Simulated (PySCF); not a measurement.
A species of formula C5H13FSi has this rotational fingerprint, computed with PBE0/pcSseg-1 in PySCF (dipole) on a GFN2-xTB geometry, gas phase:

- Rotational constants: A = 6198, B = 683.4, C = 641.8 MHz
- Dipole components: |μa| = 0.43 D, |μb| = 1.87 D, |μc| = 0.53 D
- Inertial defect: -33.58 u·Å²
- κ: -0.99

Problem. Which candidate fits, each taken in the one conformer that was computed?
A. `[CH3:1][CH2:2][SiH:3]([CH2:4][CH3:5])[CH2:6][F:7]` with C1–C2–Si3–C4 -61°, C2–Si3–C4–C5 179°, C2–Si3–C6–F7 -174°
B. `[CH3:1][C@H:2]([F:3])[CH2:4][CH2:5][CH2:6][SiH3:7]` with C1–C2–C4–C5 -177°, C2–C4–C5–C6 180°, C4–C5–C6–Si7 179°

Solution. B. It is C[C@H](F)CCC[SiH3], a near-prolate asymmetric top, point group C1. The candidates at the same level (rigid rotor, commonest isotopes):

```json
{"SMILES": "CC[SiH](CC)CF", "A (MHz)": "2551", "B (MHz)": "1326", "C (MHz)": "938.4", "μa (D)": "1.94", "μb (D)": "0.06", "μc (D)": "0.94", "Δ (u·Å²)": "-40.64", "point group": "C1", "rotor": "asymmetric top"}
{"SMILES": "C[C@H](F)CCC[SiH3]", "A (MHz)": "6198", "B (MHz)": "683.4", "C (MHz)": "641.8", "μa (D)": "0.43", "μb (D)": "1.87", "μc (D)": "0.53", "Δ (u·Å²)": "-33.58", "point group": "C1", "rotor": "near-prolate asymmetric top"}
```

`CC[SiH](CC)CF` has B 94 % too high. No structure here is proved a minimum.

Of two timed runs behind this (PBE0/pcSseg-1 NMR shielding; inputs of 20 atoms), the shorter needed 54 s of wall time and the longer 63 s, on one thread of Arm Neoverse N1. The hosts were shared, so the times are rough.
